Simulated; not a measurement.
Results of a calculation; reference values are marked as such.
Cm57+, configuration [Kr] 4d3 (the NIST ground configuration). Code: a radial shooting solver on a logarithmic mesh with Libxc functionals. Model: scalar-relativistic Kohn-Sham, exchange-only LDA, spin-polarised, spherical densities, point nucleus; open shells are filled with parallel spins first (spin-orbit coupling, left out, can overturn this in heavy ions).

Unscreened Slater integrals over Kohn-Sham orbitals (cm^-1). They are taken over the spin-up orbitals. Empty in this configuration: 5s.

integral,value
"F0(4d,4d)",683370
"F2(4d,4d)",346540
"F4(4d,4d)",236510
"F0(4d,4p)",679100
"F2(4d,4p)",345470
"G1(4d,4p)",427020
"G3(4d,4p)",274550
"F0(4d,4s)",696880
"G2(4d,4s)",345820
"F0(4d,3d)",871560
"F2(4d,3d)",266370
"F4(4d,3d)",135560
"G0(4d,3d)",83642
"G2(4d,3d)",108640
"G4(4d,3d)",86231
"F0(4d,5s)",492500
"G2(4d,5s)",58269
"F0(4p,4p)",677210
"F2(4p,4p)",350300
"F0(4p,4s)",694200
"G1(4p,4s)",462100
"F0(4p,3d)",856150
"F2(4p,3d)",251400
"G1(4p,3d)",81005
"G3(4p,3d)",82595
"F0(4p,5s)",491520
"G1(4p,5s)",52684
"F0(4s,4s)",713510
"F0(4s,3d)",889330
"G2(4s,3d)",88837
"F0(4s,5s)",497490
"G0(4s,5s)",38756
"F0(3d,3d)",1543700
"F2(3d,3d)",791490
"F4(3d,3d)",510430
"F0(3d,5s)",563660
"G2(3d,5s)",30238
"F0(5s,5s)",418040

Derived for the open shells (J is the average intra-shell exchange parameter used in DFT+U). 4d: Racah B = F2/49 - 5 F4/441 = 4391 cm^-1, C = 35 F4/441 = 18770 cm^-1, C/B = 4.28, F4/F2 = 0.682, J = (F2 + F4)/14 = 41650 cm^-1.

Run time: the run behind this took 0.29 s of wall time on one thread (processor not recorded).
